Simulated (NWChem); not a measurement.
```
            SMILES   formula       geometry optimised at
-  ---------------  --------  --------------------------
A   [I][Cu]<-[OH2]    CuH2OI               PBE0/def2-SVP
B  [SiH3][AlH][Cl]  AlSiH4Cl               PBE0/def2-SVP
C  [CH3][Be][SiH3]   CH6BeSi  B3LYP/6-31G* (spherical d)
D  [NH3]->[Ag][OH]    AgNH4O               PBE0/def2-SVP
```

Problem. Rank by static isotropic polarisability, lowest first, as NWChem gives it at PBE0/def2-SVPD; def2 core potentials past Kr. Flexible species stand in one conformer each, which need not be the lowest.

Solution. D (46.8 bohr³), C (62.2 bohr³), A (69.3 bohr³), B (74.8 bohr³)
